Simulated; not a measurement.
input.yaml

```yaml
crystal:
  periodic: [false, false, false]
  atoms:
    - { symbol: Ga, position_ang: [0.0, 0.0, 0.0] }
    - { symbol: "N", position_ang: [0.0, 0.0, 2.28] }
    - { symbol: H, position_ang: [-0.877, -0.2713, 2.81] }
    - { symbol: H, position_ang: [0.877, 0.2713, 2.81] }
    - { symbol: O, position_ang: [1.5501, 0.0, -0.895] }
    - { symbol: H, position_ang: [1.85, -0.9519, -1.0499] }
    - { symbol: O, position_ang: [-1.5501, 0.0, -0.895] }
    - { symbol: H, position_ang: [-2.0598, -0.8467, -0.6865] }
    - { symbol: Br, position_ang: [-0.3402, 2.5587, 0.8577] }
    - { symbol: H, position_ang: [-0.1693, 1.2731, 2.0855] }
basis:
  gaussian: { orbitals: def2-SVP }
hamiltonian:
  xc: pbe
relax:
  f_tol: 0.15
  max_steps: 25
  restrain:
    - { distance: [0, 8], at: 3.62, k: 30.0 }
    - { distance: [9, 1], at: 2.26, k: 30.0 }
    - { distance: [0, 1], at: 1.93, k: 30.0 }
    - { distance: [9, 8], at: 1.55, k: 30.0 }
```

Launched with:

```bash
$ dft run input.yaml --threads 4 --pin off --max-ram 5120MiB --backend cpu --events-out ev --progress --plain --runs-dir out
```

Hardware: 4 threads of Arm Neoverse V1, on a shared host.

**Question.** Roughly how long does this run take, and how much memory?

**Answer.** 24 s, with a peak of 0.2 GiB, for 14 ionic steps.
